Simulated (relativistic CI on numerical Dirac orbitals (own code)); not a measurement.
**Energy levels of Lv62+**

Calculated at this level of theory: Dirac-Coulomb-Breit CI, separate exchange-only KLI orbitals for each configuration, model QED, unscaled Slater integrals (own radial code, finite nucleus).

CI space (outside the closed core [Ar] 3d10 4d10): 4s2.4p6.4f8, 4s2.4p6.4f7.5s, 4s2.4p5.4f9, 4s.4p6.4f9, 4p6.4f9.5s. Levels of other configurations are missing.

```tsv
No.	Configuration	Term	J	E (cm⁻¹)	%	Lifetime (s)	jj configuration (%)
41	4s2.4p6.4f8	7F	2	741944	41	2.99e-07	4f5/2^4 4f7/2^4 (95)
42	4s2.4p6.4f8	7F	5	743313	41	4.16e-07	4f5/2^4 4f7/2^4 (92)
43	4s2.4p6.4f8	7F	0	760533	43	3.09e-07	4f5/2^4 4f7/2^4 (94)
44	4s2.4p6.4f8	5L	10	767098	44	8.51e-07	4f5/2^4 4f7/2^4 (99)
45	4s2.4p6.4f8	5H	7	768054	42	6.46e-07	4f5/2^4 4f7/2^4 (99)
46	4s2.4p6.4f8	5L	9	774297	52	9.03e-07	4f5/2^4 4f7/2^4 (98)
47	4s2.4p6.4f8	5L	8	782251	40	9.45e-07	4f5/2^4 4f7/2^4 (98)
48	4s2.4p6.4f8	5D	3	785532	21	3.96e-07	4f5/2^4 4f7/2^4 (94)
49	4s2.4p6.4f8	3O	12	794875	62	9.68e-02	4f5/2^4 4f7/2^4 (100)
50	4s2.4p6.4f8	5I	4	795555	26	4.23e-07	4f5/2^4 4f7/2^4 (97)
51	4s2.4p6.4f8	5H	6	796737	41	5.61e-07	4f5/2^4 4f7/2^4 (98)
52	4s2.4p6.4f8	3N	11	798912	56	3.55e-06	4f5/2^4 4f7/2^4 (100)
53	4s2.4p6.4f8	5F	5	812691	20	4.84e-07	4f5/2^4 4f7/2^4 (98)
54	4s2.4p6.4f8	5I	8	814991	30	7.64e-07	4f5/2^4 4f7/2^4 (99)
55	4s2.4p6.4f8	5K	9	815262	44	7.16e-07	4f5/2^4 4f7/2^4 (99)
56	4s2.4p6.4f8	5H	4	820758	22	5.93e-07	4f5/2^4 4f7/2^4 (96)
57	4s2.4p6.4f8	5I	7	825738	38	8.78e-07	4f5/2^4 4f7/2^4 (98)
58	4s2.4p6.4f8	5G	6	826466	23	6.22e-07	4f5/2^4 4f7/2^4 (98)
59	4s2.4p6.4f8	3M	10	833242	72	4.58e-06	4f5/2^4 4f7/2^4 (100)
60	4s2.4p6.4f8	5G	2	833618	38	5.52e-07	4f5/2^4 4f7/2^4 (96)
61	4s2.4p6.4f8	5H	3	835975	26	6.56e-07	4f5/2^4 4f7/2^4 (97)
62	4s2.4p6.4f8	5I	5	840212	23	5.52e-07	4f5/2^4 4f7/2^4 (98)
63	4s2.4p6.4f8	5D	1	844692	32	5.94e-07	4f5/2^4 4f7/2^4 (92)
64	4s2.4p6.4f8	5G	4	851085	23	4.91e-07	4f5/2^4 4f7/2^4 (98)
65	4s2.4p6.4f8	5F	1	853148	31	4.43e-07	4f5/2^4 4f7/2^4 (94)
66	4s2.4p6.4f8	3K	8	853955	44	2.35e-06	4f5/2^4 4f7/2^4 (99)
67	4s2.4p6.4f8	5H	7	854942	35	9.01e-07	4f5/2^4 4f7/2^4 (99)
68	4s2.4p6.4f8	5P	3	862266	22	6.94e-07	4f5/2^4 4f7/2^4 (95)
69	4s2.4p6.4f8	3I	6	862355	27	1.05e-06	4f5/2^4 4f7/2^4 (97)
70	4s2.4p6.4f8	3H	5	867281	28	1.14e-06	4f5/2^4 4f7/2^4 (96)
71	4s2.4p6.4f8	3L	9	868635	40	9.40e-06	4f5/2^4 4f7/2^4 (99)
72	4s2.4p6.4f8	3I	7	870999	31	1.24e-06	4f5/2^4 4f7/2^4 (99)
73	4s2.4p6.4f8	5D	2	871888	25	5.46e-07	4f5/2^4 4f7/2^4 (96)
74	4s2.4p6.4f8	1I	6	874325	27	2.07e-06	4f5/2^4 4f7/2^4 (98)
75	4s2.4p6.4f8	3F	4	874980	23	7.11e-07	4f5/2^4 4f7/2^4 (96)
76	4s2.4p6.4f8	3K	8	876231	37	9.58e-07	4f5/2^4 4f7/2^4 (97)
77	4s2.4p6.4f8	3H	5	886727	36	2.00e-06	4f5/2^4 4f7/2^4 (97)
78	4s2.4p6.4f8	3K	7	887851	25	1.07e-06	4f5/2^4 4f7/2^4 (97)
79	4s2.4p6.4f8	3F	2	892876	55	1.43e-06	4f5/2^4 4f7/2^4 (98)
80	4s2.4p6.4f8	1I	6	895765	23	7.94e-07	4f5/2^4 4f7/2^4 (98)
81	4s2.4p6.4f8	3H	4	906821	35	1.35e-06	4f5/2^4 4f7/2^4 (98)
82	4s2.4p6.4f8	5H	5	906881	35	6.38e-07	4f5/2^4 4f7/2^4 (96)
83	4s2.4p6.4f8	3F	3	912451	31	9.06e-07	4f5/2^4 4f7/2^4 (96)
84	4s2.4p6.4f8	3P	0	913011	50	1.70e-05	4f5/2^4 4f7/2^4 (96)
85	4s2.4p6.4f8	3G	3	915920	26	1.41e-06	4f5/2^4 4f7/2^4 (95)
```

Energies count from the lowest computed level; lifetimes are radiative, by E1, M1, E2, M2 decay to levels of this space only. Filled j subshells are mostly left out of the jj labels.

The mean weight of the leading LS term, summed over parents, in these 45 levels is 35 %, and that of the leading jj configuration (from the same eigenvectors) 97 %, so jj coupling describes them better and the LS labels are nominal.

At this charge energies of transitions that change n are usually good to better than 1 %, and those within a shell (Δn = 0) to a few per cent.

LS names give the leading component of a level, which can be under half, so a name can repeat, a term be missing and a line seem to break the LS rules.

Time and hardware: the run behind this took 3.4 s (wall time) on one thread (processor not recorded).
